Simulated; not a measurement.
Reactions of C₂H₄ClFOSi, SMILES `O=CC(F)[SiH2]Cl`.

Isolated molecules relaxed with PBE0-D4/def2-TZVP; ΔE leaves out vibrations. CCSD(T)/CBS is the MP2 limit (def2-TZVPP, def2-QZVPP) plus CCSD(T) − MP2 in def2-TZVPP, frozen cores. This one scheme is used for every species. DFT in def2-TZVPP. For Ga, Ge outer-core shells are correlated without core-valence functions, which leaves a few kJ/mol of doubt a bond. Scalar relativity is left out up to krypton. One conformer a species, not always the lowest. Close contacts that the SMILES don't draw, and that count in the energies: Ga···S 2.62 Å in `S[CH2][GaH2]`; Ga···Cl 2.78 Å in `Cl[SiH2][CH2][GaH2]`.

```json
{"reaction": "`O=CC(F)[SiH2]Cl` + `O=COCS` → `O=COC[SiH2]Cl` + `O=CC(F)S`", "CCSD(T)/CBS(def2) (kcal/mol)": "-0.6"}
{"reaction": "`O=CC(F)[SiH2]Cl` + `C=NO` → `C=N[SiH2]Cl` + `O=CC(O)F`", "CCSD(T)/CBS(def2) (kcal/mol)": "?"}
{"reaction": "`O=CC(F)[SiH2]Cl` + `[OH][GeH]1[CH2][O]1` → `Cl[SiH2][GeH]1[CH2][O]1` + `O=CC(O)F`", "CCSD(T)/CBS(def2) (kcal/mol)": "6.9"}
{"reaction": "`O=CC(F)[SiH2]Cl` + `S[CH2][GaH2]` → `Cl[SiH2][CH2][GaH2]` + `O=CC(F)S`", "CCSD(T)/CBS(def2) (kcal/mol)": "-9.2"}
```

Task: Fill in the missing values. (An estimate is asked.)

Result: the program gave: `O=CC(F)[SiH2]Cl` + `C=NO` → `C=N[SiH2]Cl` + `O=CC(O)F`: -46.6 kcal/mol.

Largest T1 diagnostic: 0.015, for `O=COCS`.

Wall times of runs on species here (6 to 11 atoms): PBE0-D4/def2-TZVPP single point (11 runs), 0.6 to 4.4 s each; PBE0-D4/def2-TZVP vibrational analysis (9 runs), 16 s to 4.7 min each. They ran on 2 to 4 threads of various AMD EPYC and Arm Neoverse processors (where recorded). Some hosts were shared, so the times are rough. The program was a development build.
